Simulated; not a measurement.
CH₄BFGe (`[F][GeH]1[BH][CH2]1`). The species carries charge 0 and has multiplicity 1.

```xyz
8

F     0.007   -0.982    2.463
Ge   -0.479   -0.808    0.801
B    -0.618    0.936   -0.084
C     0.420    0.463   -0.985
H    -0.110   -2.178    0.204
H    -0.934    1.986    0.365
H     0.527   -0.546   -1.388
H     1.188    1.130   -1.376
```

(1) What are the harmonic wavenumbers in cm⁻¹ at PBE0-D4/def2-TZVP (finite differences of forces, unscaled)? (An estimate is asked.)

(2) Is this a minimum?

(3) Give the ideal-gas thermochemistry at 298.15 K and 1 bar (rigid rotor, harmonic oscillator; point group C1, symmetry number 1).

(4) And at 400, 500, 600, 800 and 1000 K?

(5) Rotational constants (cm⁻¹)?

Answers

(1) The calculation gave: 90, 189, 270, 486, 538, 596, 694, 725, 772, 841, 874, 979, 1249, 1471, 2139, 2721, 3102, 3160.

(2) Yes, all 18 modes are real.

(3) Zero-point energy 125.0 kJ/mol; H(298) − E = 142.5 kJ/mol; entropy 318.3 J/(mol·K), of which translation 168.4, rotation 105.9, vibration 44.1; G(298) − E = 47.5 kJ/mol. Modes under 100 cm⁻¹ are hindered rotations or soft bends, so the harmonic entropy is rough.

(4) 
| T (K) | H − E (kJ/mol) | S (J/mol/K) | G − E (kJ/mol) |
| --- | --- | --- | --- |
| 400 | 152.3 | 346.7 | 13.7 |
| 500 | 163.4 | 371.4 | -22.3 |
| 600 | 175.5 | 393.5 | -60.5 |
| 800 | 202.1 | 431.6 | -143.2 |
| 1000 | 231.0 | 463.8 | -232.8 |

(5) 0.449, 0.1073, 0.1014.

Wall-clock times of runs on this molecule (8 atoms): PBE0-D4/def2-TZVP relaxation, 30 s; PBE0-D4/def2-TZVP vibrational analysis, 1.7 min. They ran on 2 threads of Arm Neoverse V2. The hosts were shared, so the times are rough. The program was a development build.
